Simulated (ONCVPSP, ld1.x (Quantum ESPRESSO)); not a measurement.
**Hardness and transferability of assorted potentials**

Generated with ld1.x 7.5 (TM, RRKJ, ultrasoft, PAW), atompaw 4.2 or ONCVPSP 4.0.1. The cutoff is in Ry: for ld1.x and atompaw files where the sum of valence levels is converged to 10 mRy in a Bessel basis, for ONCV files where the hardest occupied wave has 1 mHa per electron of residual kinetic energy. The error is the largest all-electron minus pseudo excitation energy over each file’s own four to seven test configurations (ionisations up to +4, promotions, holes and added fractions of an electron), all of which were solved. The labels leave out finer settings (local radius, basis sizes, second energies), which also bear on the numbers. Spin-polarised tests are not counted. The rows are a selection from randomly drawn settings: files with unsolved tests, undetermined cutoffs or missed reference levels are left out.

A true bound ghost makes a file unfit for plane-wave use even where its test errors are small: the radial tests pick states by their node count and pass the ghost by.

```tsv
element	potential	cutoff (Ry)	largest error (meV)	bound ghosts
Al	ultrasoft, LDA (PZ), scalar-relativistic, rc 2.10/2.90/2.00 (spd), local smoothed, core correction yes, reference 3s1 3p2	6	-8.3	none
Ge	PAW, PBE, scalar-relativistic, rc 1.50/2.25 (sp), local smoothed, core correction yes, reference 4s2 4p1.5	18	-300	s
Cd	TM, LDA (PZ), scalar-relativistic, rc 2.15/3.05/1.30 (spd), local smoothed, core correction no, reference 4d10 5s2 5p0	90	-134	none
Bi	ONCV, LDA (Perdew-Wang 92), scalar-relativistic, rc 1.35/1.65/1.90 (spd), local smoothed, core correction yes, reference 5s2 5p6 5d10 6s2 6p1, qcut 10.5/9.6/7.8, projectors 2/2/2	77	+20	none
Ra	ONCV, Wu-Cohen, non-relativistic, rc 3.20/2.80/3.15 (spd), local smoothed, core correction no, reference 6s2 6p6 7s2, qcut 4/4.1/2.9, projectors 2/2/2	11	-1.0	none
```

Question: Fill in the row for As: ONCV, LDA (Perdew-Zunger), scalar-relativistic, rc 1.25/2.00/2.15 (spd), local smoothed, core correction yes, reference 4s2 4p2, qcut 5.6/4.6/5.1, projectors 2/2/2.

Answer: cutoff 53 Ry, largest error +166 meV, bound ghosts: s.

Question: Fill in the row for I: TM, LDA (PZ), scalar-relativistic, rc 1.40/1.55 (sp), local p, core correction yes, reference 5s2 5p4.5.

Answer: cutoff 70 Ry, largest error -124 meV, bound ghosts: s.

Question: Fill in the row for Al: TM, LDA (PZ), non-relativistic, rc 1.75/2.15/1.80 (spd), local smoothed, core correction yes, reference 3s1 3p2.

Answer: cutoff 8 Ry, largest error +23 meV, bound ghosts: none.

Time and hardware: 8 timed runs behind this took 2.1 to 5.4 s of wall time each (median 3.7 s), on one thread (processor not recorded).
